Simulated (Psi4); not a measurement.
Psi4 was given this input:
```
memory 2 GB

molecule mol {
-1 1
O    -0.008011    0.138385    1.241789
C     0.155104    1.417131    0.337247
C    -0.002286   -0.918174    0.338132
C    -0.006816    0.680550   -1.010595
C     0.056332   -0.626677   -0.997074
H    -0.150922   -1.980956    0.874305
H    -0.104413    1.447048   -1.833175
H     0.072190   -1.220727   -1.812053
}

set {
  basis sto-3g
  reference rhf
}

optimize('scf')
print_variables()
```

Task: Predict the total energy at the end of the optimisation from HF/STO-3G (Psi4).

Result: -224.961268 Ha

Task: What number of basis functions does HF/STO-3G give?

Result: 28

Task: Give the nuclear repulsion energy at the geometry optimised with HF/STO-3G.

Result: 150.5991 Eh

A gas-phase anion may not be bound at this level; its values then depend on the basis.

Task: Roughly what does it cost on one core?

Result: around 17 core-seconds (rough).
